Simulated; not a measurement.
The gradient vanishes at this geometry of Cl2Zn, reached from a start meant as ZnCl2, here in pieces ClZn + Cl.

```xyz
3

Zn     1.7445     0.4337    -1.6726
Cl     0.1931     0.0480    -0.1851
Cl    -1.9376    -0.4817     1.8577
```
Charge 0, spin multiplicity 3.

Is this stationary point a minimum or a saddle point for PBE/def2-TZVP, unrestricted? Give the evidence from the Hessian.

Saddle of order 2, 103i, 103i cm⁻¹. Harmonic wavenumbers (cm⁻¹): 103i, 103i, 69, 345. The lowest imaginary mode moves mainly Cl2. Stepping along it and relaxing lowers the energy by 22.1 kcal/mol: it rearranges (formed Zn1–Cl3), and the point group is then C2v (minimum). At the final point <S²> = 2.00. The multiplicity was held at 3; other spin states were not compared, and one may lie lower. At the first point: Which piece holds the spin is not read from the run.
